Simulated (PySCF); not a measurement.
Ionisation energy of Po(73+) by level of theory

Po(73+) [Ne] 3s1 (2S) → Po(74+) [Ne] (1S), as a difference of total energies. Calculation: PySCF 2.14, in an even-tempered Gaussian basis (17 s from 24 bohr⁻², ratio 2.5; 12 p from 31 bohr⁻², ratio 2.5; 4 d from 110 bohr⁻², ratio 2.7; 4 f from 170 bohr⁻², ratio 2.7); the spin-free X2C one-electron Hamiltonian (Gaussian nucleus). Correlated levels: outer shells: 1s2 frozen; virtual orbitals above 40 to 60 times the deepest correlated orbital energy dropped. The calculations carry no spin-orbit coupling.

| method | ionisation energy (eV) |
| --- | --- |
| UHF | 9716.2 |
| MP2 (outer shells) | 9717.0 |
| SCS-MP2 (outer shells) | 9716.9 |
| CCSD (outer shells) | 9717.0 |
| CCSD(T) (outer shells) | 9717.0 |

Breit and QED terms and the two-electron picture change are absent.

For comparison: 9710 ± 90 eV (theoretical estimate listed by NIST; NIST Atomic Spectra Database, ionization energies).
